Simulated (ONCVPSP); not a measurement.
How hard is this hydrogen (H) ONCV potential?

```json
{"Element": "hydrogen", "Generator": "ONCVPSP 4.0.1", "Type": "optimised norm-conserving Vanderbilt (ONCV)", "Functional": "Wu-Cohen", "Relativity": "scalar-relativistic", "Frozen core": "none", "Valence charge": "1", "Reference configuration": "1s1", "Partial waves": "1s: rc 0.95 bohr, ncon 4, nbas 7, qcut 8 1/bohr, 2 projectors, debl 3.5 Ha; p scattering state at 0.08 Ha: rc 1.05 bohr, ncon 4, nbas 8, qcut 9.1 1/bohr, 2 projectors, debl 2.5 Ha", "Local potential": "polynomial inside 0.70 bohr (lpopt 5, dvloc0 -1 Ha)", "Core correction": "none"}
```

Task: For each optimised wave give the share of its norm inside rc, the residual kinetic energy above qcut (Ha) and the cutoffs (Ha) for errors of 10, 1, 0.1 and 0.01 mHa per electron.

Result:

```tsv
wave	norm inside rc	residual KE	10 mHa	1 mHa	0.1 mHa	0.01 mHa
1s	0.265	6.2e-05	9.2	19.6	29.6	103.3
s projector 2	0.088	2.3e-04	13.3	25.1	35.7	79.3
p projector 1	0.003	6.6e-09	0.5	1.7	4.3	11.4
p projector 2	0.134	1.2e-06	6.6	12.9	23.4	32.5
```

The occupied waves need 20 Ha and 30 Ha for 1 and 0.1 mHa. Rows with under 1 % of the norm inside rc give no meaningful cutoff.

Run time: the ONCVPSP run behind this took 2.1 s on one thread (processor not recorded).
